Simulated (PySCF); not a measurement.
Isomers of C3H7FO3Si2.

All values: PBE0/pcSseg-1 (PySCF) at GFN2-xTB geometries, gas phase, one conformer each.

(1) Rank by the highest Hirshfeld charge on any atom, lowest value first.
A. `[O:1]=[C:2]([SiH3:3])[O:4][C@:5]1([F:6])[CH2:7][O:8][SiH2:9]1` with O1–C2–O4–C5 -5°, C2–O4–C5–F6 -98°
B. `[O:1]=[C:2]([OH:3])[C@@H:4]1[Si@@H:5]([OH:6])[CH2:7][Si@@H:8]1[F:9]` with O1–C2–O3–H -3°, O1–C2–C4–Si5 -140°, C4–Si5–O6–H -68°, C2–C4–Si5–O6 150°, C4–Si5–C7–Si8 -8°, Si5–C7–Si8–F9 123°, C2–C4–Si8–C7 104°
C. `[O:1]=[C:2]([OH:3])[C@@H:4]1[CH2:5][Si@@H:6]([F:7])[O:8][SiH2:9]1` with O1–C2–O3–H 1°, O1–C2–C4–C5 28°, C2–C4–C5–Si6 -68°, C4–C5–Si6–F7 -139°, C5–Si6–O8–Si9 8°, Si6–O8–Si9–C4 13°
D. `[O:1]=[C:2]([OH:3])[C@@H:4]1[SiH2:5][O:6][SiH2:7][C@@H:8]1[F:9]` with O1–C2–O3–H 2°, O1–C2–C4–Si5 75°, C2–C4–Si5–O6 -82°, C4–Si5–O6–Si7 -9°, Si5–O6–Si7–C8 -11°, O6–Si7–C8–F9 157°
E. `[CH3:1][O:2][C@:3]1([F:4])[SiH2:5][O:6][C:7](=[O:8])[SiH2:9]1` with C1–O2–C3–F4 63°, O2–C3–Si5–O6 -131°, C3–Si5–O6–C7 5°, Si5–O6–C7–O8 -179°, O6–C7–Si9–C3 -6°
F. `[O:1]=[C:2]([OH:3])[C@:4]1([F:5])[CH2:6][SiH2:7][O:8][SiH2:9]1` with O1–C2–O3–H -2°, O1–C2–C4–F5 159°, C2–C4–C6–Si7 -78°, C4–C6–Si7–O8 -29°, C6–Si7–O8–Si9 10°, Si7–O8–Si9–C4 8°

(2) Rank by dipole moment, highest first.
A. `[CH2:1]=[C:2]([O:3][Si@@H:4]([F:5])[SiH3:6])[C:7](=[O:8])[OH:9]` with C1–C2–O3–Si4 179°, C2–O3–Si4–F5 175°, C1–C2–C7–O8 180°, C2–C7–O9–H 180°
B. `[O:1]=[C:2]([OH:3])[C@@H:4]1[Si@@H:5]([OH:6])[CH2:7][Si@@H:8]1[F:9]` with O1–C2–O3–H -3°, O1–C2–C4–Si5 -140°, C4–Si5–O6–H -68°, C2–C4–Si5–O6 150°, C4–Si5–C7–Si8 -8°, Si5–C7–Si8–F9 123°, C2–C4–Si8–C7 104°
C. `[O:1]=[C:2]([OH:3])[C@@H:4]1[SiH2:5][O:6][SiH2:7][C@@H:8]1[F:9]` with O1–C2–O3–H 2°, O1–C2–C4–Si5 75°, C2–C4–Si5–O6 -82°, C4–Si5–O6–Si7 -9°, Si5–O6–Si7–C8 -11°, O6–Si7–C8–F9 157°
D. `[CH3:1][O:2][C@:3]1([F:4])[SiH2:5][O:6][C:7](=[O:8])[SiH2:9]1` with C1–O2–C3–F4 63°, O2–C3–Si5–O6 -131°, C3–Si5–O6–C7 5°, Si5–O6–C7–O8 -179°, O6–C7–Si9–C3 -6°
E. `[O:1]=[C:2]([OH:3])[C@@H:4]1[CH2:5][Si@@H:6]([F:7])[O:8][SiH2:9]1` with O1–C2–O3–H 1°, O1–C2–C4–C5 28°, C2–C4–C5–Si6 -68°, C4–C5–Si6–F7 -139°, C5–Si6–O8–Si9 8°, Si6–O8–Si9–C4 13°
F. `[O:1]=[C:2]([OH:3])[C@@H:4]1[CH2:5][Si@H:6]([F:7])[O:8][SiH2:9]1` with O1–C2–O3–H 1°, O1–C2–C4–C5 -152°, C2–C4–C5–Si6 -150°, C4–C5–Si6–F7 133°, C5–Si6–O8–Si9 -4°, Si6–O8–Si9–C4 -11°

(3) Rank by the lowest Hirshfeld charge on any atom, lowest value first.
A. `[O:1]=[C:2]([OH:3])[C@@H:4]1[Si@H:5]([OH:6])[CH2:7][Si@H:8]1[F:9]` with O1–C2–O3–H 0°, O1–C2–C4–Si5 43°, C4–Si5–O6–H -12°, C2–C4–Si5–O6 -11°, C4–Si5–C7–Si8 9°, Si5–C7–Si8–F9 -120°, C2–C4–Si8–C7 123°
B. `[CH3:1][O:2][C@:3]1([F:4])[SiH2:5][O:6][C:7](=[O:8])[SiH2:9]1` with C1–O2–C3–F4 63°, O2–C3–Si5–O6 -131°, C3–Si5–O6–C7 5°, Si5–O6–C7–O8 -179°, O6–C7–Si9–C3 -6°
C. `[O:1]=[CH:2][O:3][C@@H:4]1[CH2:5][Si@@H:6]([F:7])[O:8][SiH2:9]1` with O1–C2–O3–C4 -2°, C2–O3–C4–C5 143°, O3–C4–C5–Si6 -160°, C4–C5–Si6–F7 -92°, C5–Si6–O8–Si9 1°, Si6–O8–Si9–C4 -18°
D. `[CH2:1]=[C:2]([O:3][Si@@H:4]([F:5])[SiH3:6])[C:7](=[O:8])[OH:9]` with C1–C2–O3–Si4 179°, C2–O3–Si4–F5 175°, C1–C2–C7–O8 180°, C2–C7–O9–H 180°
E. `[O:1]=[C:2]([SiH3:3])[O:4][C@:5]1([F:6])[CH2:7][O:8][SiH2:9]1` with O1–C2–O4–C5 -5°, C2–O4–C5–F6 -98°

Results:

(1) A (+0.382 e), E (+0.396 e), F (+0.411 e), D (+0.421 e), B (+0.453 e), C (+0.472 e).

(2) A (4.33 D), D (4.17 D), E (3.68 D), B (2.80 D), C (2.28 D), F (1.13 D).

(3) C (-0.325 e), A (-0.311 e), E (-0.267 e), B (-0.249 e), D (-0.225 e).

All values together:

```tsv
SMILES	μ (D)	HOMO (eV)	LUMO (eV)	lowest IAO charge (e)	highest IAO charge (e)	lowest Hirshfeld charge (e)	highest Hirshfeld charge (e)
O=C([SiH3])O[C@]1(F)CO[SiH2]1	2.83	-7.77	-1.36	-0.676 (O)	+0.980 (Si)	-0.267 (O)	+0.382 (Si)
O=C(O)[C@@H]1[SiH2]O[SiH2][C@@H]1F	2.28	-8.28	-0.21	-0.891 (O)	+1.032 (Si)	-0.315 (O)	+0.421 (Si)
O=C(O)[C@@H]1[Si@@H](O)C[Si@@H]1F	2.80	-7.72	-0.08	-0.878 (C)	+1.234 (Si)	-0.301 (O)	+0.453 (Si)
O=C(O)[C@]1(F)C[SiH2]O[SiH2]1	0.47	-8.02	-0.55	-0.890 (O)	+1.016 (Si)	-0.317 (O)	+0.411 (Si)
O=CO[C@@H]1C[Si@@H](F)O[SiH2]1	3.66	-8.41	-0.65	-0.904 (O)	+1.394 (Si)	-0.325 (O)	+0.489 (Si)
O=C(O)[C@@H]1C[Si@H](F)O[SiH2]1	1.13	-7.97	-0.02	-0.885 (O)	+1.388 (Si)	-0.312 (O)	+0.499 (Si)
CO[C@]1(F)[SiH2]OC(=O)[SiH2]1	4.17	-7.45	-0.92	-0.588 (O)	+0.954 (Si)	-0.249 (O)	+0.396 (Si)
O=C(O)[C@@H]1[Si@H](F)C[Si@@H]1O	2.95	-8.26	-0.26	-0.895 (C)	+1.238 (Si)	-0.311 (O)	+0.459 (Si)
C=C(O[Si@@H](F)[SiH3])C(=O)O	4.33	-7.46	-1.88	-0.561 (O)	+1.135 (Si)	-0.225 (F)	+0.369 (Si)
O=C(O)[C@@H]1[Si@H](O)C[Si@H]1F	0.62	-8.32	-0.28	-0.895 (C)	+1.240 (Si)	-0.311 (O)	+0.459 (Si)
O=C(O)[C@@H]1[SiH2]O[SiH2][C@H]1F	2.05	-8.17	-0.27	-0.887 (O)	+1.021 (Si)	-0.315 (O)	+0.415 (Si)
O=C(O)[C@@H]1C[Si@@H](F)O[SiH2]1	3.68	-8.36	-0.32	-0.888 (O)	+1.374 (Si)	-0.315 (O)	+0.472 (Si)
```

Conformers: `[O:1]=[C:2]([SiH3:3])[O:4][C@:5]1([F:6])[CH2:7][O:8][SiH2:9]1` with O1–C2–O4–C5 -5°, C2–O4–C5–F6 -98°; `[O:1]=[C:2]([OH:3])[C@@H:4]1[SiH2:5][O:6][SiH2:7][C@@H:8]1[F:9]` with O1–C2–O3–H 2°, O1–C2–C4–Si5 75°, C2–C4–Si5–O6 -82°, C4–Si5–O6–Si7 -9°, Si5–O6–Si7–C8 -11°, O6–Si7–C8–F9 157°; `[O:1]=[C:2]([OH:3])[C@@H:4]1[Si@@H:5]([OH:6])[CH2:7][Si@@H:8]1[F:9]` with O1–C2–O3–H -3°, O1–C2–C4–Si5 -140°, C4–Si5–O6–H -68°, C2–C4–Si5–O6 150°, C4–Si5–C7–Si8 -8°, Si5–C7–Si8–F9 123°, C2–C4–Si8–C7 104°; `[O:1]=[C:2]([OH:3])[C@:4]1([F:5])[CH2:6][SiH2:7][O:8][SiH2:9]1` with O1–C2–O3–H -2°, O1–C2–C4–F5 159°, C2–C4–C6–Si7 -78°, C4–C6–Si7–O8 -29°, C6–Si7–O8–Si9 10°, Si7–O8–Si9–C4 8°; `[O:1]=[CH:2][O:3][C@@H:4]1[CH2:5][Si@@H:6]([F:7])[O:8][SiH2:9]1` with O1–C2–O3–C4 -2°, C2–O3–C4–C5 143°, O3–C4–C5–Si6 -160°, C4–C5–Si6–F7 -92°, C5–Si6–O8–Si9 1°, Si6–O8–Si9–C4 -18°; `[O:1]=[C:2]([OH:3])[C@@H:4]1[CH2:5][Si@H:6]([F:7])[O:8][SiH2:9]1` with O1–C2–O3–H 1°, O1–C2–C4–C5 -152°, C2–C4–C5–Si6 -150°, C4–C5–Si6–F7 133°, C5–Si6–O8–Si9 -4°, Si6–O8–Si9–C4 -11°; `[CH3:1][O:2][C@:3]1([F:4])[SiH2:5][O:6][C:7](=[O:8])[SiH2:9]1` with C1–O2–C3–F4 63°, O2–C3–Si5–O6 -131°, C3–Si5–O6–C7 5°, Si5–O6–C7–O8 -179°, O6–C7–Si9–C3 -6°; `[O:1]=[C:2]([OH:3])[C@@H:4]1[Si@H:5]([F:6])[CH2:7][Si@@H:8]1[OH:9]` with O1–C2–O3–H -1°, O1–C2–C4–Si5 73°, C7–Si8–O9–H -88°, C2–C4–Si5–F6 -12°, C4–Si5–C7–Si8 9°, Si5–C7–Si8–O9 103°, C2–C4–Si8–C7 124°; `[CH2:1]=[C:2]([O:3][Si@@H:4]([F:5])[SiH3:6])[C:7](=[O:8])[OH:9]` with C1–C2–O3–Si4 179°, C2–O3–Si4–F5 175°, C1–C2–C7–O8 180°, C2–C7–O9–H 180°; `[O:1]=[C:2]([OH:3])[C@@H:4]1[Si@H:5]([OH:6])[CH2:7][Si@H:8]1[F:9]` with O1–C2–O3–H 0°, O1–C2–C4–Si5 43°, C4–Si5–O6–H -12°, C2–C4–Si5–O6 -11°, C4–Si5–C7–Si8 9°, Si5–C7–Si8–F9 -120°, C2–C4–Si8–C7 123°; `[O:1]=[C:2]([OH:3])[C@@H:4]1[SiH2:5][O:6][SiH2:7][C@H:8]1[F:9]` with O1–C2–O3–H 0°, O1–C2–C4–Si5 87°, C2–C4–Si5–O6 -82°, C4–Si5–O6–Si7 -15°, Si5–O6–Si7–C8 -4°, O6–Si7–C8–F9 -89°; `[O:1]=[C:2]([OH:3])[C@@H:4]1[CH2:5][Si@@H:6]([F:7])[O:8][SiH2:9]1` with O1–C2–O3–H 1°, O1–C2–C4–C5 28°, C2–C4–C5–Si6 -68°, C4–C5–Si6–F7 -139°, C5–Si6–O8–Si9 8°, Si6–O8–Si9–C4 13°.

Run times: 12 timed runs behind this (PBE0/pcSseg-1 NMR shielding; inputs of 16 atoms) took 39 to 52 s of wall time each (median 41 s), on one thread of Arm Neoverse V1. The hosts were shared, so the times are rough.
